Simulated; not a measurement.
Values are calculated unless marked as measured or tabulated.
Question: Coherent X-ray form factor from a spherical all-electron density. Level of theory: scalar-relativistic Kohn-Sham, LB94 model potential, spin-polarised, spherical densities, finite nucleus; Fermi nuclear charge, rms radius of each element as measured or else 0.836 A^(1/3) + 0.57 fm (a radial shooting solver on a logarithmic mesh with Libxc functionals).

| sin(theta)/lambda (1/angstrom) | f0 (electrons) |
|---|---|
| 0.05 | 67.795 |
| 0.1 | 67.187 |
| 0.15 | 66.198 |
| 0.2 | 64.864 |
| 0.25 | 63.228 |
| 0.3 | 61.343 |
| 0.4 | 57.052 |
| 0.5 | 52.424 |
| 0.6 | 47.819 |
| 0.8 | 39.534 |
| 1 | 32.891 |
| 1.25 | 26.572 |
| 1.5 | 21.932 |
| 2 | 16.335 |

The species is in the configuration that NIST lists as its ground one. Which atom or ion scatters so?

Answer: The francium ion Fr19+, [Xe] 4f14. Extrapolating in s^2 from the first two rows gives f0(0) = 68.0, near the electron count 68; among species with that count, the fall with angle is slower the higher Z, and the table is that of Z = 87; from so few rows the species is fixed only to a neighbour or two.

Run time: the calculation behind this took 0.37 s on one thread (processor not recorded).
